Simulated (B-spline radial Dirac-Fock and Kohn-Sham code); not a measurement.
These are calculated numbers from a B-spline atomic structure program; the model is configuration-average Dirac-Fock orbitals.

Question: This computed X-ray form factor belongs to an atom or ion in its tabulated ground configuration. Which?

```
sin θ/λ (Å⁻¹)      f₀
         0.11  20.840
         0.13  20.777
         0.15  20.704
         0.24  20.255
         0.38  19.208
         0.44  18.651
          0.6  16.946
         1.77   6.966
         2.07   6.068
```

Answer: Ru²³⁺, with 21 electrons in [Ar] 3d3. f₀ tends to the number of electrons as s goes to zero, which the first rows give only roughly, and the rate of fall reflects the nuclear charge, 44.

Question: This computed X-ray form factor belongs to an atom or ion in its tabulated ground configuration. Which?

```
sin θ/λ (Å⁻¹)      f₀
          0.2  62.696
         0.35  60.150
         0.45  57.853
          0.8  47.703
          1.2  35.988
          1.4  31.095
          1.8  23.647
            3  13.971
            5   7.972
```

Answer: Lr³⁹⁺, with 64 electrons in [Kr] 4d10 4f14 5s2 5p2. f₀ tends to the number of electrons as s goes to zero, which the first rows give only roughly, and the rate of fall reflects the nuclear charge, 103.

Question: This computed X-ray form factor belongs to an atom or ion in its tabulated ground configuration. Which?

| sin θ/λ (Å⁻¹) | f₀ |
| --- | --- |
| 0.3 | 30.124 |
| 0.35 | 29.820 |
| 0.45 | 29.096 |
| 0.6 | 27.771 |
| 0.7 | 26.766 |
| 1.4 | 19.092 |
| 2.5 | 10.451 |
| 3 | 8.120 |
| 3.5 | 6.600 |

Answer: Ta⁴²⁺, with 31 electrons in [Ar] 3d10 4s2 4p1. f₀ tends to the number of electrons as s goes to zero, which the first rows give only roughly, and the rate of fall reflects the nuclear charge, 73.
